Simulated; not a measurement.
Species: Rg. Configuration: [Rn] 5f14 6d10 7s1 (a chosen configuration; the ground configuration is not known).

All-electron calculation, Dirac Kohn-Sham, PBE, spin-unpolarised, spherical densities, point nucleus. Program: a radial shooting solver on a logarithmic mesh with Libxc functionals.

Energy parts (eV):
total: -1261153.57
kinetic: 1824330.80
electron-nucleus: -3517258.50
Hartree: 450638.85
exchange-correlation: -18864.72

Orbitals (lengths in bohr, moments of r in powers of bohr; <r^-3> diverges for s and p1/2):
| orbital | occ. | eigenvalue (eV) | <r^-3> |
|---|---|---|---|
| 1s1/2 | 2 | -188161.9 | - |
| 2s1/2 | 2 | -38063.13 | - |
| 2p1/2 | 2 | -36842.56 | - |
| 2p3/2 | 4 | -26486.28 | 71530 |
| 3s1/2 | 2 | -10155.11 | - |
| 3p1/2 | 2 | -9617.302 | - |
| 3p3/2 | 4 | -7117.387 | 19350 |
| 3d3/2 | 4 | -6364.722 | 3504 |
| 3d5/2 | 6 | -5935.541 | 2350 |
| 4s1/2 | 2 | -2877.308 | - |
| 4p1/2 | 2 | -2625.978 | - |
| 4p3/2 | 4 | -1916.713 | 5649 |
| 4d3/2 | 4 | -1551.929 | 998.7 |
| 4d5/2 | 6 | -1437.065 | 645.7 |
| 4f5/2 | 6 | -958.0367 | 175.1 |
| 4f7/2 | 8 | -924.3922 | 158.8 |
| 5s1/2 | 2 | -733.4023 | - |
| 5p1/2 | 2 | -624.1638 | - |
| 5p3/2 | 4 | -423.0561 | 1593 |
| 5d3/2 | 4 | -271.3978 | 253.3 |
| 5d5/2 | 6 | -242.9815 | 160.2 |
| 5f5/2 | 6 | -65.3689 | 31.39 |
| 5f7/2 | 8 | -59.5535 | 27.90 |
| 6s1/2 | 2 | -126.2663 | - |
| 6p1/2 | 2 | -88.2853 | - |
| 6p3/2 | 4 | -48.0876 | 293.2 |
| 6d3/2 | 4 | -8.1347 | 25.93 |
| 6d5/2 | 6 | -5.4171 | 14.45 |
| 7s1/2 | 1 | -8.5536 | - |

The highest occupied level is 6d5/2 at -5.417 eV. The density falls to 0.001 e/bohr^3 at r = 4.37 bohr. Summed over all electrons, <r^2> = 78.82 bohr^2, which gives a Langevin (diamagnetic) susceptibility term of -62.4 x 10^-6 cm^3/mol.

Time and hardware: the run behind this took 0.25 s of wall time on one thread (processor not recorded).
